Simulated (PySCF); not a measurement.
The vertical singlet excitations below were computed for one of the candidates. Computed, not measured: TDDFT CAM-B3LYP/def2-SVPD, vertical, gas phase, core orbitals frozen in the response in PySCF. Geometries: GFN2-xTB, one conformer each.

```csv
state,E (eV),λ (nm),f
S1,5.77,214.7,0.0082
S2,6.38,194.4,0.012
S3,6.82,181.7,0.024
S4,7.19,172.5,0.0096
S5,7.31,169.7,0.020
S6,7.54,164.5,0.010
S7,7.61,163.0,0.0076
S8,7.81,158.7,0.025
```

Problem. Which candidate is it?
A. `CCCOC(=O)[SiH2]F`
B. `[SiH2](C(=O)OC(C)C)F`
C. `N[SiH2][Si@@H](F)CC#N`

Solution. C. Its S1, at 5.77 eV, is the highest among the candidates; the nearest of the others has S1 at 4.93 eV. S1 is HOMO→LUMO (90%). Löwdin shares by element: HOMO nitrogen 54% or more, silicon 21%, hydrogen 10% or more (atoms not listed hold the other 16%); LUMO silicon 47%, fluorine 8%, nitrogen 7% or more (atoms not listed hold the other 38%). At the same level the other candidates give, for their lowest levels:
- `CCCOC(=O)[SiH2]F`: 4.81 eV (f 0.003); 7.10 eV (f 0.068); 7.21 eV (f 0.004); 7.56 eV (f 0.006); 7.76 eV (f 0.005); T1 4.17 eV; HOMO -9.40, LUMO -0.23 eV
- `CC(C)OC(=O)[SiH2]F`: 4.93 eV (f 0.004); 7.08 eV (f 0.023); 7.35 eV (f 0.053); 7.49 eV (f 0.001); 7.70 eV (f 0.039); T1 4.28 eV; HOMO -9.34, LUMO 0.01 eV

The values belong to the conformer `[N:1]#[C:2][CH2:3][Si@H:4]([F:5])[SiH2:6][NH2:7]`: C2–C3–Si4–F5 -178°, C3–Si4–Si6–N7 178°, H–N7–Si6–Si4 170°, H–N7–Si6–Si4 -50°.
Triplets come from the Tamm–Dancoff approximation.

Time and hardware: 3 timed runs behind this (TDDFT CAM-B3LYP/def2-SVPD; inputs of 14 to 17 atoms) needed 84 s to 3.7 min of wall time each, on one thread of Arm Neoverse N1 or Intel Xeon at 2.5 GHz. The hosts were shared with other jobs.
